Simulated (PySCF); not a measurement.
Molecule: 1,1,1,3,3,3-hexafluoro-2-propanol, C₃H₂F₆O.

Geometry (Å), atoms numbered from 1 in this order:
```xyz
12

O    -0.398    1.473   -0.625
C    -0.078    0.434    0.234
C    -1.012   -0.783    0.039
F    -0.907   -1.653    1.043
F    -2.285   -0.352    0.026
F    -0.808   -1.438   -1.096
C     1.388    0.053   -0.052
F     1.751   -1.024    0.653
F     1.610   -0.211   -1.332
F     2.202    1.045    0.306
H    -1.323    1.739   -0.524
H    -0.138    0.718    1.300
```

Frames of a GFN2-xTB Langevin trajectory at 400 K; GIAO PBE0/pcSseg-1 shieldings in PySCF 2.14.0 with density-fitted response routines, gas phase, non-relativistic; equivalent atoms averaged within each frame.

References, each an isolated molecule treated in the same way: 17O (336.08 ppm) against H2O; 13C (186.93 ppm) and 1H (31.72 ppm) vs TMS; 19F (170.95 ppm) vs CFCl3. The references are static minima.

Q: How do the shifts (ppm) fluctuate along the trajectory?

A: 
```tsv
time (fs)	O1	C3/C7	C2	F4/F5/F6/F8/F9/F10	H12	H11
optimised geometry	27.5	130.6	77.2	-90.8	4.55	2.11
250	17.6	134.1	73.5	-84.7	3.17	1.06
425	32.9	127.4	85.8	-90.1	5.34	2.62
625	32.7	135.2	83.1	-67.4	5.71	1.37
800	31.7	141.0	84.3	-74.8	3.82	2.52
1000	60.0	131.2	83.9	-83.5	5.37	3.21
mean of frames	35.0	133.8	82.1	-80.1	4.68	2.15
standard deviation	15.4	5.0	4.9	9.0	1.12	0.91
```

5 frames give an uncertainty of the mean of about the standard deviation over 2.2 at best, since frames this close in time may not be independent; classical motion lacks zero-point vibration, and the reference would need the same averaging.

Timing: 6 timed runs behind this (PBE0/pcSseg-1 NMR shielding; inputs of 12 atoms) took 20 to 21 s of wall time each (median 21 s), on one thread of Arm Neoverse V1 (where recorded). Some hosts were shared with other jobs, which can slow a run.
